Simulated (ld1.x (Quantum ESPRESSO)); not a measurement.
**B (Z = 5): excitation energies, all-electron against PAW**

```
Element                 : boron (B)
Generator               : ld1.x (Quantum ESPRESSO) 7.5
Type                    : PAW
Functional              : LDA (PZ)
Relativity              : scalar-relativistic
Frozen core             : [He]
Valence charge          : 3
Reference configuration : 2s2 2p1
Partial waves           : 2s (bound): rcut 1.25, rcutus 1.55 bohr; 2s channel at -0.35 Ry: rcut 1.25, rcutus 1.55 bohr; 2p (bound): rcut 3.25, rcutus 4.20 bohr; 2p channel at 1.95 Ry: rcut 3.25, rcutus 4.20 bohr; 3d channel at -0.05 Ry: rcut 3.35, rcutus 3.80 bohr
Local potential         : all-electron potential smoothed inside 3.90 bohr (lloc = -1)
Core correction         : Bessel-smoothed model core, default radius (core density twice the valence density)
Augmentation charge     : BESSEL, radius 1.45 bohr
```

Energies are relative to the spin-unpolarised reference configuration 2s2 2p1; without spin polarisation the order of configurations can differ from experiment. Spin-polarised rows fill each open shell by Hund’s rule, majority spin first. Not all tests gave a result: 1 of 9 tests not solved or not reliable. Left out of the table: 2s2 2p1.3 (solver errors, printed error -64.7 eV). The frozen-core shift is the all-electron ΔE with the core orbitals held at their reference shape minus the fully relaxed ΔE.

```json
{"valence configuration": "2s2 2p0", "charge": "+1", "ΔE all-electron (eV)": "8.327", "error AE − PS (meV)": "+99", "frozen-core shift (meV)": "+0.5"}
{"valence configuration": "2s1 2p0", "charge": "+2", "ΔE all-electron (eV)": "33.631", "error AE − PS (meV)": "+149", "frozen-core shift (meV)": "+8.8"}
{"valence configuration": "2s2 2p0.5", "charge": "+0.5", "ΔE all-electron (eV)": "2.943", "error AE − PS (meV)": "+3.7", "frozen-core shift (meV)": "+0.1"}
{"valence configuration": "2s1 2p2", "charge": "0", "ΔE all-electron (eV)": "5.686", "error AE − PS (meV)": "+17", "frozen-core shift (meV)": "+0.5"}
{"valence configuration": "2s1 2p1", "charge": "+1", "ΔE all-electron (eV)": "14.283", "error AE − PS (meV)": "-75", "frozen-core shift (meV)": "+1.3"}
{"valence configuration": "2s0 2p3", "charge": "0", "ΔE all-electron (eV)": "11.401", "error AE − PS (meV)": "+13", "frozen-core shift (meV)": "+2.0"}
{"valence configuration": "2s2 2p1 (spin-polarised)", "charge": "0", "ΔE all-electron (eV)": "-0.235", "error AE − PS (meV)": "+7.2", "frozen-core shift (meV)": "+0.4"}
{"valence configuration": "2s1 2p0 (spin-polarised)", "charge": "+2", "ΔE all-electron (eV)": "32.903", "error AE − PS (meV)": "+135", "frozen-core shift (meV)": "+11"}
```

Cost: the run behind this took 1.9 s on one thread (processor not recorded).
